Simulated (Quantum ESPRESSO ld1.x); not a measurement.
The run below uses ld1.x (Quantum ESPRESSO 7.5).

```
 &input
    atom='Pa',
    iswitch=1,
    rel=1,
    dft='EV93',
    config='[Xe] 4f14 5d10 5f2.5 6s1.5 6p6 6d1',
    prefix='ld1',
    max_out_wfc=37,
    file_charge='ld1.rho',
 /
```

Command: `OMP_NUM_THREADS=1 ld1.x < ld1.in > ld1.out`

Output:

```
     Program LD1 v.7.5 starts

     --------------------------- All-electron run ----------------------------

     scalar relativistic calculation

     atomic number is 91.00
     dft =EV93   lsd =0 sic =0 latt =0  beta=0.20 tr2=1.0E-14
     Exchange-correlation= EV93
                           (   1   4  25   0   0   0   0)
     mesh =2141 r(mesh) = 100.39782 a.u. xmin = -8.00 dx = 0.00800
     1 Ry =  13.60569312 eV, c = 137.03599908

     n l     nl                  e(Ry)          e(Ha)          e(eV)
     1 0     1S 1( 2.00)     -8310.8434     -4155.4217   -113074.7849
     2 0     2S 1( 2.00)     -1548.3021      -774.1510    -21065.7229
     2 1     2P 1( 6.00)     -1289.8859      -644.9430    -17549.7919
     3 0     3S 1( 2.00)      -390.1383      -195.0691     -5308.1018
     3 1     3P 1( 6.00)      -318.2378      -159.1189     -4329.8457
     4 0     4S 1( 2.00)       -99.4090       -49.7045     -1352.5286
     4 1     4P 1( 6.00)       -75.9281       -37.9640     -1033.0543
     3 2     3D 1(10.00)      -255.1816      -127.5908     -3471.9226
     5 0     5S 1( 2.00)       -22.5973       -11.2987      -307.4521
     5 1     5P 1( 6.00)       -15.4249        -7.7124      -209.8664
     4 2     4D 1(10.00)       -52.0391       -26.0196      -708.0284
     4 3     4F 1(14.00)       -26.5856       -13.2928      -361.7156
     5 2     5D 1(10.00)        -7.7996        -3.8998      -106.1188
     5 3     5F 1( 2.50)        -1.1182        -0.5591       -15.2137
     6 0     6S 1( 1.50)        -4.3044        -2.1522       -58.5637
     6 1     6P 1( 6.00)        -2.5976        -1.2988       -35.3417
     6 2     6D 1( 1.00)        -1.0478        -0.5239       -14.2561

     final scf error:  4.5E-15 reached in  31 iterations

     Etot =  -54416.912968 Ry,  -27208.456484 Ha, -740379.818549 eV

     Ekin =   63795.728216 Ry,   31897.864108 Ha,  867985.100666 eV
     Encl = -137487.058951 Ry,  -68743.529475 Ha,-1870606.732468 eV
     Eh   =   20207.306120 Ry,   10103.653060 Ha,  274934.405908 eV
     Exc  =    -932.888353 Ry,    -466.444177 Ha,  -12692.592654 eV

     normalization and overlap integrals

     s(1S/1S) =  1.000000  <r> =   0.0139  <r2> =    0.0003  r(max) =   0.0082
     s(1S/2S) = -0.052800
     s(1S/3S) = -0.023092
     s(1S/4S) = -0.011697
     s(1S/5S) = -0.005809
     s(1S/6S) = -0.002585
     s(2S/2S) =  1.000000  <r> =   0.0582  <r2> =    0.0040  r(max) =   0.0491
     s(2S/3S) = -0.015182
     s(2S/4S) = -0.007311
     s(2S/5S) = -0.003588
     s(2S/6S) = -0.001592
     s(2P/2P) =  1.000000  <r> =   0.0541  <r2> =    0.0036  r(max) =   0.0418
     s(2P/3P) = -0.011457
     s(2P/4P) = -0.005262
     s(2P/5P) = -0.002466
     s(2P/6P) = -0.000982
     s(3S/3S) =  1.000000  <r> =   0.1502  <r2> =    0.0258  r(max) =   0.1388
     s(3S/4S) = -0.005428
     s(3S/5S) = -0.002559
     s(3S/6S) = -0.001126
     s(3P/3P) =  1.000000  <r> =   0.1543  <r2> =    0.0276  r(max) =   0.1410
     s(3P/4P) = -0.004461
     s(3P/5P) = -0.002009
     s(3P/6P) = -0.000794
     s(4S/4S) =  1.000000  <r> =   0.3257  <r2> =    0.1196  r(max) =   0.3089
     s(4S/5S) = -0.001867
     s(4S/6S) = -0.000800
     s(4P/4P) =  1.000000  <r> =   0.3505  <r2> =    0.1394  r(max) =   0.3293
     s(4P/5P) = -0.001499
     s(4P/6P) = -0.000579
     s(3D/3D) =  1.000000  <r> =   0.1403  <r2> =    0.0230  r(max) =   0.1155
     s(3D/4D) = -0.003280
     s(3D/5D) = -0.001302
     s(3D/6D) = -0.000371
     s(5S/5S) =  1.000000  <r> =   0.6824  <r2> =    0.5201  r(max) =   0.6448
     s(5S/6S) = -0.000523
     s(5P/5P) =  1.000000  <r> =   0.7684  <r2> =    0.6621  r(max) =   0.7212
     s(5P/6P) = -0.000371
     s(4D/4D) =  1.000000  <r> =   0.3641  <r2> =    0.1525  r(max) =   0.3346
     s(4D/5D) = -0.001083
     s(4D/6D) = -0.000303
     s(4F/4F) =  1.000000  <r> =   0.3621  <r2> =    0.1538  r(max) =   0.2920
     s(4F/5F) = -0.000494
     s(5D/5D) =  1.000000  <r> =   0.9065  <r2> =    0.9333  r(max) =   0.8131
     s(5D/6D) = -0.000186
     s(5F/5F) =  1.000000  <r> =   1.5468  <r2> =    2.9744  r(max) =   1.1109
     s(6S/6S) =  1.000000  <r> =   1.5112  <r2> =    2.5475  r(max) =   1.3898
     s(6P/6P) =  1.000000  <r> =   1.8485  <r2> =    3.8329  r(max) =   1.6572
     s(6D/6D) =  1.000000  <r> =   2.8768  <r2> =    9.5234  r(max) =   2.3190

     ------------------------ End of All-electron run ------------------------
```

Run on one thread of a shared host, so times are rough (Intel(R) Xeon(R) Processor @ 2.60GHz): 0.54 s of CPU time, 1.4 s wall, 31 iterations on 2141 mesh points.
